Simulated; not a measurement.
An input meant for Al2B3 (charge 0, doublet).

```yaml
crystal:
  periodic: [false, false, false]
  atoms:
    - {symbol: B, position_ang: [-0.436016, -1.633842, -0.577759]}
    - {symbol: B, position_ang: [-0.290215, -0.101502, -0.687590]}
    - {symbol: B, position_ang: [0.164028, -1.051266, 0.729382]}
    - {symbol: Al, position_ang: [0.649154, 0.809963, 1.358893]}
    - {symbol: Al, position_ang: [-0.086961, 1.976657, -0.822926]}
basis:
  gaussian: {orbitals: def2-TZVPP}
total_charge: 4
magnetization: {spin_polarized: true, initial_magnetization: 1}
hamiltonian: {xc: {name: PBE0}, dispersion: d3bj, pseudopotentials: {relativity: none}}
scf: {omitted_lower_state_checks: [starts]}
output: {forces: true}
```

```sh
$ dft run in.yaml --threads 4 --pin off --events-out ev --progress --plain --max-ram 4787MiB
```

Shortened log:

```
Functional definition: PBE0
1107 factors; their error is unknown
mean field evaluation 1: about -15105.6864 eV, gradient 7.1e1 eV
mean field evaluation 2: about -14875.5587 eV, gradient 1.2e2 eV
mean field evaluation 4: about -15128.4930 eV, gradient 3.9e1 eV
mean field evaluation 8: about -15143.4072 eV, gradient 2.9e0 eV
mean field evaluation 16: about -15143.9840 eV, gradient 2.2e-1 eV
mean field evaluation 32: about -15144.0087 eV, gradient 5.1e-4 eV
mean field -15144.07411977 eV, -556.5344588795 hartree, gradient 1.7e-5 eV, S^2 1.392548; 0 other end points of the search recorded, 0 dependent functions left out
reference -15144.07416222 eV, -556.5344604396 hartree; 19, 18 occupied and 158, 159 virtual orbitals, 1107 factors
Total energy: -15144.22953450 eV, -556.5401702654 hartree
Atom 0 at    -0.436016    -1.633842    -0.577759 Å, force    -0.221275    -1.961918     0.199805 eV/Å
Atom 1 at    -0.290215    -0.101502    -0.687590 Å, force    -0.377969     0.475334    -1.013696 eV/Å
Atom 2 at     0.164028    -1.051266     0.729382 Å, force    -0.194133    -2.504728    -0.002878 eV/Å
Atom 3 at     0.649154     0.809963     1.358893 Å, force     1.195360     1.111305     2.806263 eV/Å
Atom 4 at    -0.086961     1.976657    -0.822926 Å, force    -0.401984     2.880007    -1.989494 eV/Å
Dipole moment:    -0.048226     0.299106    -0.202141 e Å
Checks for a lower state left out: starts
```

In this input the charge is far from what the species holds (4 typed, 0 meant). The calculation finished and met its thresholds. The result belongs to that input, not to the species as meant.

The charge 4 doublet is spin-contaminated (final ⟨S²⟩ up to 1.39, 0.75 for a pure state).

Cost: the run behind this (5 atoms in its input) took 10 s of wall time on 4 threads of Arm Neoverse V1. The host was shared, so the time is rough. The program was a development build.
